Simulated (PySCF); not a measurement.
H2Al2F4, singlet, geometry from GFN2-xTB (such geometries of metal compounds can be far from the true shape). Base run: HF/3-21G in PySCF.

Here is a job for PySCF.
```python
from pyscf import gto, scf

mol = gto.M(
    atom='''
Al    1.26899936    0.00390037    0.00215817
Al   -1.26899936   -0.00390037   -0.00215817
H    -0.00373604    1.21325691    0.00411433
F     2.02790463    0.00134015    1.44625611
F     2.03278201    0.01114068   -1.43935016
H     0.00373604   -1.21325691   -0.00411433
F    -2.03278201   -0.01114068    1.43935016
F    -2.02790463   -0.00134015   -1.44625611
''',
    basis='3-21g',
    verbose=4,
)

mf = scf.RHF(mol)
mf.kernel()
mo_i, mo_e, stable_i, stable_e = mf.stability(internal=True, external=True, return_status=True, nroots=6, tol=1e-6)
print('internally stable:', stable_i, ' externally stable:', stable_e)
if not stable_e:
    umf = mf.to_uhf() if not hasattr(mf, 'xc') else mf.to_uks()
    umf.scf_summary = {}
    umf.kernel(umf.make_rdm1(mo_e, umf.mo_occ))
```

The bond that is stretched is that between atoms 5 and 1. A test that says stable can miss a lower solution.

Variants of this job, named by their change:

```
change       ΔE vs base (kcal/mol)  <S^2>  E after following the instability (Eh)  <S^2> there  HOMO-LUMO gap (eV)   stability test says
-----------  ---------------------  -----  --------------------------------------  -----------  ------------------  --------------------
base                         0.000  0.000                                       -            -               16.24                stable
bond × 1.25                  38.03  0.000                                       -            -               15.72                stable
bond × 1.5                    95.0  0.000                              -878.11792         0.50               12.58  external instability
bond × 1.8                   147.4  0.000                              -878.09575         0.90                9.28  external instability
bond × 2.2                   192.9  0.000                              -878.09070         0.99                6.48  external instability
bond × 3.0                   241.2  0.000                              -878.08858         1.00                3.73  external instability
```

Where a bond breaks into two radicals, a solution with restricted orbitals usually stops being the lowest and lies too high; an unrestricted one lies lower at the price of spin contamination, which <S^2> shows.
